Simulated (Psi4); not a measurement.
C2H3S (SMILES [CH-]1CS1), charge -1, singlet, geometry from GFN2-xTB (a gas-phase anion, which may not be bound at this level); R2SCAN/cc-pVDZ (Psi4).

Here is a job for Psi4.
```
memory 2 GB

molecule {
-1 1
  C    -0.08006124   -0.81117984   -0.86736060
  S    -0.01910505   -0.02765062    0.83476936
  C    -0.01840078    0.66796604   -0.83271756
  H     0.96693948   -1.19518896   -1.04221518
  H     0.86871850    1.27326695   -1.08423864
  H    -0.93920506    1.22361479   -1.02938693
}

set basis cc-pvdz
set scf_type pk
set puream true
set d_convergence 1e-8
set dft_radial_points 99
set dft_spherical_points 590

energy('r2scan')
print_variables()
```

Output, abridged:

```
   => Loading Basis Set <=

    Name: CC-PVDZ
    Role: ORBITAL
    Keyword: BASIS

         ---------------------------------------------------------
                                   SCF
               by Justin Turney, Rob Parrish, Andy Simmonett
                          and Daniel G. A. Smith
                              RKS Reference
         ---------------------------------------------------------

  ==> Geometry <==

    Molecular point group: c1
    Full point group: C1

    Geometry (in Angstrom), charge = -1, multiplicity = 1:

       Center              X                  Y                   Z               Mass
    ------------   -----------------  -----------------  -----------------  -----------------
         C           -0.064993923540    -0.789301330447    -0.920039698050    12.000000000000
         S           -0.004037733540    -0.005772110447     0.782090261950    31.972071174400
         C           -0.003333463540     0.689844549553    -0.885396658050    12.000000000000
         H            0.982006796460    -1.173310450447    -1.094894278050     1.007825032230
         H            0.883785816460     1.295145459553    -1.136917738050     1.007825032230
         H           -0.924137743540     1.245493299553    -1.082066028050     1.007825032230

  Running in c1 symmetry.

  Rotational constants: A =      0.82265  B =      0.37079  C =      0.27787 [cm^-1]
  Rotational constants: A =  24662.54047  B =  11115.94492  C =   8330.24357 [MHz]
  Nuclear repulsion =   92.063248442531247

  Charge       = -1
  Multiplicity = 1
  Electrons    = 32
  Nalpha       = 16
  Nbeta        = 16

  ==> Algorithm <==

  SCF Algorithm Type is PK.
  DIIS enabled.
  MOM disabled.
  Fractional occupation disabled.
  Guess Type is SAD.
  Energy threshold   = 1.00e-06
  Density threshold  = 1.00e-08
  Integral threshold = 1.00e-12

  ==> Primary Basis <==

  Basis Set: CC-PVDZ
    Blend: CC-PVDZ
    Number of shells: 29
    Number of basis functions: 61
    Number of Cartesian functions: 64
    Spherical Harmonics?: true
    Max angular momentum: 2

  ==> DFT Potential <==

   => LibXC <=

    Version 7.1.2
    S. Lehtola, C. Steigemann, M. J. T. Oliveira, and M. A. L. Marques,  SoftwareX 7, 1–5 (2018) (10.1016/j.softx.2017.11.002)

   => Composite Functional: R2SCAN <=

    r2SCAN Meta-GGA XC Functional  (0.1021/acs.jpclett.0c02405)
    J. W. Furness, A. D. Kaplan, J. Ning, J. P. Perdew, J. Sun  J. Phys. Chem. Lett.  11, 8208–8215, 2020

    Deriv               =              1
    GGA                 =           TRUE
    Meta                =           TRUE

    Exchange Hybrid     =          FALSE
    MP2 Hybrid          =          FALSE

   => Exchange Functionals <=

    1.0000   XC_MGGA_X_R2SCAN

   => Correlation Functionals <=

    1.0000   XC_MGGA_C_R2SCAN

   => LibXC Density Thresholds  <==

    XC_MGGA_C_R2SCAN:  1.00E-15
    XC_MGGA_X_R2SCAN:  1.00E-11

   => Molecular Quadrature <=

    Radial Scheme          =       TREUTLER
    Pruning Scheme         =           NONE
    Nuclear Scheme         =       TREUTLER

    Blocking Scheme        =         OCTREE
    BS radius alpha        =              1
    Pruning alpha          =              1
    Radial Points          =             99
    Spherical Points       =            590
    Total Points           =         330009
    Total Blocks           =           2430
    Max Points             =            256
    Max Functions          =             61
    Weights Tolerance      =       1.00E-15

  ==> Integral Setup <==

  Using in-core PK algorithm.
   Calculation information:
      Number of atoms:                   6
      Number of AO shells:              29
      Number of primitives:            109
      Number of atomic orbitals:        64
      Number of basis functions:        61

      Integral cutoff                 1.00e-12
      Number of threads:                 1

  Performing in-core PK
  Using 3577772 doubles for integral storage.
  We computed 94830 shell quartets total.
  Whereas there are 94830 unique shell quartets.

  ==> DiskJK: Disk-Based J/K Matrices <==

    J tasked:                  Yes
    K tasked:                   No
    wK tasked:                  No
    Schwarz Cutoff:          1E-12

  Minimum eigenvalue in the overlap matrix is 6.5875747909E-03.
  Reciprocal condition number of the overlap matrix is 1.3209710911E-03.
    Using symmetric orthogonalization.

  ==> Pre-Iterations <==

  SCF Guess: Superposition of Atomic Densities via on-the-fly atomic UHF (no occupation information).

   -------------------------
    Irrep   Nso     Nmo
   -------------------------
     A         61      61
   -------------------------
    Total      61      61
   -------------------------

  ==> Iterations <==

                        Total Energy        Delta E     RMS |[F,P]|

   @RKS iter SAD:  -475.76011297760800   -4.75760e+02   0.00000e+00
   @RKS iter   1:  -475.62466728268555    1.35446e-01   1.39847e-02 ADIIS/DIIS
   @RKS iter   2:  -474.68472719471379    9.39940e-01   2.28875e-02 ADIIS/DIIS
   @RKS iter   3:  -476.03667366049996   -1.35195e+00   2.84293e-03 ADIIS/DIIS
   @RKS iter   4:  -476.04264525328858   -5.97159e-03   2.42679e-03 ADIIS/DIIS
   @RKS iter   5:  -476.05591867052857   -1.32734e-02   3.44030e-04 ADIIS/DIIS
   @RKS iter   6:  -476.05613737202719   -2.18701e-04   1.30945e-04 ADIIS/DIIS
   @RKS iter   7:  -476.05617649901507   -3.91270e-05   3.27092e-05 DIIS
   @RKS iter   8:  -476.05617877102696   -2.27201e-06   5.42929e-06 DIIS
   @RKS iter   9:  -476.05617883913578   -6.81088e-08   1.31017e-06 DIIS
   @RKS iter  10:  -476.05617884346680   -4.33101e-09   3.49482e-07 DIIS
   @RKS iter  11:  -476.05617884374948   -2.82682e-10   5.04863e-08 DIIS
   @RKS iter  12:  -476.05617884375488   -5.40012e-12   8.41126e-09 DIIS
  Energy and wave function converged.

  ==> Post-Iterations <==

   Electrons on quadrature grid:
      Ntotal   =   31.9999998887 ; deviation = -1.113e-07

    Orbital Energies [Eh]
    ---------------------

    Doubly Occupied:

       1A    -88.302949     2A     -9.863010     3A     -9.793964
       4A     -7.601014     5A     -5.548898     6A     -5.543673
       7A     -5.537604     8A     -0.573735     9A     -0.350367
      10A     -0.303053    11A     -0.204856    12A     -0.145202
      13A     -0.064793    14A     -0.037051    15A      0.014199
      16A      0.093690

    Virtual:

      17A      0.227295    18A      0.258556    19A      0.279009
      20A      0.294838    21A      0.339996    22A      0.446350
      23A      0.598003    24A      0.628384    25A      0.644665
      26A      0.680806    27A      0.696016    28A      0.734253
      29A      0.742269    30A      0.749326    31A      0.766021
      32A      0.834914    33A      0.837185    34A      0.853290
      35A      0.881814    36A      0.896753    37A      0.908391
      38A      0.982818    39A      1.078653    40A      1.205035
      41A      1.260111    42A      1.287985    43A      1.399414
      44A      1.439786    45A      1.518164    46A      1.623081
      47A      1.744700    48A      1.778776    49A      1.843507
      50A      1.912939    51A      1.969121    52A      2.007735
      53A      2.046142    54A      2.082654    55A      2.152545
      56A      2.179472    57A      2.352086    58A      2.474712
      59A      2.624722    60A      2.752212    61A      2.863815

    Final Occupation by Irrep:
              A
    DOCC [    16 ]
    NA   [    16 ]
    NB   [    16 ]

  @RKS Final Energy:  -476.05617884375488

   => Energetics <=

    Nuclear Repulsion Energy =             92.0632484425312470
    One-Electron Energy =                -844.5064177148242379
    Two-Electron Energy =                 314.1844123462043399
    DFT Exchange-Correlation Energy =     -37.7974219176662700
    Empirical Dispersion Energy =           0.0000000000000000
    VV10 Nonlocal Energy =                  0.0000000000000000
    Total Energy =                       -476.0561788437548785

Computation Completed

Properties will be evaluated at   0.000000,   0.000000,   0.000000 [a0]

Properties computed using the SCF density matrix

 Multipole Moments:

 ------------------------------------------------------------------------------------
     Multipole            Electronic (a.u.)      Nuclear  (a.u.)        Total (a.u.)
 ------------------------------------------------------------------------------------

 L = 1.  Multiply by 2.5417464519 to convert [e a0] to [Debye]
 Dipole X            :         -0.4901386            0.8826661            0.3925275
 Dipole Y            :         -0.3287308            1.2816762            0.9529454
 Dipole Z            :          3.3585570           -3.0860210            0.2725360
 Magnitude           :                                                    1.0660482

 ------------------------------------------------------------------------------------

  Variable Map:
  ----------------------------------------------------------------------------
  "CURRENT ENERGY"              =>    -476.056178843755
  "CURRENT REFERENCE ENERGY"    =>    -476.056178843755
  "DD SOLVATION ENERGY"         =>       0.000000000000
  "DFT FUNCTIONAL TOTAL ENERGY" =>    -476.056178843755
  "DFT TOTAL ENERGY"            =>    -476.056178843755
  "DFT VV10 ENERGY"             =>       0.000000000000
  "DFT XC ENERGY"               =>     -37.797421917666
  "GRID ELECTRONS ALPHA"        =>      15.999999944345
  "GRID ELECTRONS BETA"         =>      15.999999944345
  "GRID ELECTRONS TOTAL"        =>      31.999999888690
  "NUCLEAR REPULSION ENERGY"    =>      92.063248442531
  "ONE-ELECTRON ENERGY"         =>    -844.506417714824
  "PCM POLARIZATION ENERGY"     =>       0.000000000000
  "PE ENERGY"                   =>       0.000000000000
  "SCF ITERATION ENERGY"        =>    -476.056178843755
  "SCF ITERATIONS"              =>      12.000000000000
  "SCF TOTAL ENERGY"            =>    -476.056178843755
  "TWO-ELECTRON ENERGY"         =>     314.184412346204
  "XC GRID RADIAL POINTS"       =>      99.000000000000
  "XC GRID SPHERICAL POINTS"    =>     590.000000000000
  "XC GRID TOTAL POINTS"        =>  330009.000000000000

  Array Variable Map:
  ----------------------------------------------------------------------------
  "CURRENT DIPOLE"              =>       0.392527526457 ... 0.272535963115 1 by 3
  "SCF DIPOLE"                  =>       0.392527526457 ... 0.272535963115 1 by 3
  "SCF TOTAL ENERGIES"          =>    -475.760112977608 ... -476.056178843755 1 by 13
```
